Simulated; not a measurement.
Breaking the C1–Br2 bond in CH3Br (SMILES CBr) (multiplicity 1 held, fragments rigid). Energies count from the point at 1.957 Å.
Geometry at that point (charge 0, multiplicity 1):
```xyz
5

C     -1.534    -0.041    -0.029
Br     0.423     0.011     0.008
H     -1.830    -0.680    -0.853
H     -1.887     0.974    -0.173
H     -1.870    -0.443     0.921
```

R- and RO- levels are restricted; in cc, def2 and unpolarised 6-31G sets they are followed outwards from rest. Unrestricted levels (U-) break spin symmetry where that is lower. Curves can end on different states.

Frozen-core correlation. Filled d and f shells under p-block atoms count as core.

The values were computed with Gaussian orbitals. Values without a source in brackets are computed.

Q: One of these levels gives -0.608 eV for the energy at R = 6.264 Å. Which one is it?
A) R-CCSD(T)/cc-pVTZ
B) R-B3LYP/cc-pVTZ
C) U-B3LYP/cc-pVTZ

A: A, R-CCSD(T)/cc-pVTZ. The others give 4.803 (R-B3LYP/cc-pVTZ), 3.353 (U-B3LYP/cc-pVTZ). The negative value is a failure of the method, not the bond's true energy: on a closed-shell reference CCSD(T) turns over as the bond breaks, and here it falls below the bonded molecule.

Doubts at one or more of the structures used: a restricted determinant that unrestricted orbitals would lower (R-B3LYP/cc-pVTZ, R-CCSD(T)/cc-pVTZ); a spin-contaminated determinant (U-B3LYP/cc-pVTZ); other coupled-cluster roots lie near (R-CCSD(T)/cc-pVTZ); T1 above 0.05 (R-CCSD(T)/cc-pVTZ).
